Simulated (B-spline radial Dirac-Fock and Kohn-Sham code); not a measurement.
**Magnetic form factor of the 5d shell of Bh³⁵⁺**

System: bohrium as Bh³⁵⁺, configuration 1s2 2s2 2p6 3s2 3p6 3d10 4s2 4p6 4d10 4f14 5s2 5p6 5d4 (predicted ground configuration).

Model: Dirac-Fock densities. Program: a B-spline atomic structure program. ⟨j_K⟩ is the integral of the 5d radial density with the spherical Bessel function j_K(4πsr), s = sin θ/λ.

```csv
s (Å⁻¹),⟨j0⟩,⟨j2⟩,⟨j4⟩
0,1.0000,0.0000,0.0000
0.08,0.9830,0.0068,0.0000
0.09,0.9785,0.0086,0.0000
0.12,0.9621,0.0151,0.0001
0.15,0.9413,0.0232,0.0002
0.18,0.9164,0.0329,0.0004
0.23,0.8665,0.0520,0.0010
0.28,0.8076,0.0741,0.0021
0.35,0.7134,0.1079,0.0048
0.44,0.5803,0.1522,0.0111
0.55,0.4149,0.1997,0.0236
0.69,0.2273,0.2374,0.0471
0.86,0.0659,0.2388,0.0821
1.07,-0.0211,0.1840,0.1203
1.34,-0.0095,0.0816,0.1354
```

Radial moments of the shell: ⟨r²⟩ = 0.3629, ⟨r⁴⟩ = 0.1821, ⟨r⁶⟩ = 0.1151 in powers of bohr.

Values without a named source are computed, but for edge energies of neutral atoms, which are taken from tables.
